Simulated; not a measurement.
Input (RPA@PBE/cc-pV(Q+d)Z): A basis named .json is the Basis Set Exchange file of that set.

Input:
```yaml
crystal:
  periodic: [false, false, false]
  atoms:
    - {symbol: C, position_ang: [-2.28924103, 0.17293910, -0.79397812]}
    - {symbol: C, position_ang: [-1.13101353, 0.10602049, -0.04874590]}
    - {symbol: C, position_ang: [0.17357968, 0.47972573, -0.37752851]}
    - {symbol: Cl, position_ang: [1.51621046, -0.31874010, 0.58236746]}
    - {symbol: H, position_ang: [-2.28557858, 0.50528537, -1.82785117]}
    - {symbol: H, position_ang: [-3.25641829, 0.04520633, -0.32266307]}
    - {symbol: H, position_ang: [-1.25035997, -0.23427618, 0.98171423]}
    - {symbol: H, position_ang: [0.49682817, 0.55025431, -1.40993166]}
basis:
  gaussian:
    orbitals: cc-pV_Q+d_Z.json
hamiltonian:
  xc: pbe
total_charge: -1
magnetization: {spin_polarized: false}
correlation: {method: rpa, electrons: outside_noble_gas}
```

Output:

```
WARN dft: RAYON_NUM_THREADS=4 ignored (pool sized by the plan → 4); use --threads N
Functional definition: PBE
integrals: 1.54 GiB planned
2056 factors; integrals over basis functions are off by at most 1.1e-3 eV
mean field: 2.92 GiB planned
mean field evaluation 1: about -15679.9026 eV, gradient 6.4e1 eV
mean field evaluation 2: about -15679.8975 eV, gradient 6.4e1 eV
mean field evaluation 4: about -15688.2442 eV, gradient 2.7e1 eV
mean field evaluation 8: about -15690.4705 eV, gradient 1.3e0 eV
mean field evaluation 16: about -15690.4746 eV, gradient 2.6e-4 eV
mean field -15690.47461374 eV, -576.6143066691 hartree, gradient 3.8e-6 eV, S^2 0.000000; 0 other end points of the search recorded, 0 dependent functions left out
8 core orbitals not correlated
reference -15657.03329117 eV, -575.3853607323 hartree; 12, 12 occupied and 329, 329 virtual orbitals, 2056 factors
Total energy: -15691.05586379 eV, -576.6356672147 hartree
```
